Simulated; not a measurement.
Consider the ligand exchange at a Ga–C bond: `C[CH](C)[GaH2]` + `PP` → `P[PH][GaH2]` + `CCC`.

Program: an electronic-structure code. Geometries: PBE0-D4/def2-TZVP. ΔE: electronic, gas phase. CCSD(T)/CBS adds triple-zeta CCSD(T) − MP2 to the extrapolated MP2 energy (def2 sets, frozen cores). This one scheme is used for every species. Functionals use def2-TZVPP. For Ga outer-core shells are correlated without core-valence functions, which leaves a few kJ/mol of doubt a bond. Scalar relativity is left out up to krypton. Each species was taken in one conformer, which may not be the lowest.

```
             level  ΔE (kJ/mol)  difference from CCSD(T)/CBS
            PBE-D4        -88.8                         -8.0
            B2PLYP        -78.6                          2.2
          PBE-QIDH        -88.6                         -7.8
               PBE        -88.1                         -7.3
             BHLYP        -76.1                          4.7
         CAM-B3LYP        -73.4                          7.4
  CCSD(T)/def2-SVP        -73.1                          7.7
CCSD(T)/def2-TZVPP        -78.7                          2.1
     HF/def2-QZVPP        -68.5                         12.3
SCS-MP2/def2-QZVPP        -76.8                          4.0
       CCSD(T)/CBS        -80.8                            0
```

Largest T1 diagnostic among the species: 0.014.

Leaving LDA and LC-ωPBE aside and taking each functional with its dispersion term where it has one, the values, not all of them listed here, spread over 17.1 kJ/mol, from r2SCAN-D4 to CAM-B3LYP-D4. LDA lies −6.9 kJ/mol from PBE without D4. At CCSD(T), def2-SVP lies +7.7 kJ/mol from the extrapolated value and def2-TZVPP +2.1 kJ/mol. In def2-TZVPP, CCSD(T) changes the Hartree–Fock value by −9.9 kJ/mol (the triples alone add −3.8 kJ/mol) and MP2 changes it by −13.6 kJ/mol.

CCSD(T)/CBS has its own doubt, a few kJ/mol and more with outer-core shells, so smaller differences from it don't rank the levels.

Wall-clock times of runs on species here (6 to 13 atoms): PBE-D4/def2-TZVPP single point (4 runs), 1.3 to 2.8 s each on 2 to 4 threads; PBE0-D4/def2-TZVPP single point (4 runs), 1.4 to 3.4 s each on 2 to 4 threads; CAM-B3LYP-D4/def2-TZVPP single point (4 runs), 1.6 to 3.8 s each on 2 to 4 threads; MP2/def2-QZVPP single point (3 runs), 19 to 23 s each on 2 to 4 threads; CCSD(T)/def2-QZVPP single point, 47 s on 2 threads; PBE0-D4/def2-TZVP vibrational analysis (4 runs), 17 s to 2.5 min each on 2 to 4 threads. The processor was Arm Neoverse V2 (where recorded). Some hosts were shared with other jobs. The program was a development build.
